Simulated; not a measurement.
Results of a calculation; reference values are marked as such.
The nobelium ion No2+ inside a hard spherical wall (all orbitals vanish at R), configuration held at [Rn] 5f14 and not refilled when levels cross. Code: a radial shooting solver on a logarithmic mesh with Libxc functionals. Model: scalar-relativistic Kohn-Sham, PBE, spin-unpolarised, spherical densities, finite nucleus; Fermi nuclear charge, rms radius 5.9 fm (estimated from 0.836 A^(1/3) + 0.57 fm). Eigenvalues in eV, with the zero of energy where the potential of the charges vanishes at infinity; a dash marks a level that is unbound or too diffuse for the functional's potential to be trusted. A positive occupied level is held by the wall or, in an anion where self-interaction has pushed it up, behind a barrier. The pressure on the wall is -dE/dV.

| R (bohr) | E (hartree) | kinetic (hartree) | e(5d) | e(6s) | e(6p) | e(5f) | e(7s, empty) | e(6d, empty) | pressure (GPa) |
|---|---|---|---|---|---|---|---|---|---|
| free | -36540.9273 | 45155.345 | -161.68 | -78.870 | -40.764 | -20.946 | -16.110 | -12.900 | 0 |
| 15 | -36540.9273 | 45155.345 | -161.68 | -78.870 | -40.764 | -20.946 | -16.110 | -12.900 | < 0.0001 |
| 12 | -36540.9273 | 45155.345 | -161.68 | -78.870 | -40.764 | -20.946 | -16.110 | -12.900 | < 0.0001 |
| 7 | -36540.9273 | 45155.345 | -161.68 | -78.867 | -40.762 | -20.943 | -16.030 | -12.848 | 0.00409 |
| 4 | -36540.8813 | 45155.747 | -160.60 | -77.980 | -39.941 | -19.945 | -9.817 | -9.778 | 16.9 |
| 3 | -36540.3243 | 45159.514 | -154.76 | -73.324 | -34.884 | -14.522 | 11.788 | 0.658 | 413 |
| 2 | -36531.2467 | 45204.640 | -118.71 | -40.623 | 7.990 | 20.703 | 143.26 | 66.672 | 16900 |

Timing: 7 timed runs behind this took 0.18 to 0.2 s of wall time each (median 0.19 s), on one thread (processor not recorded).
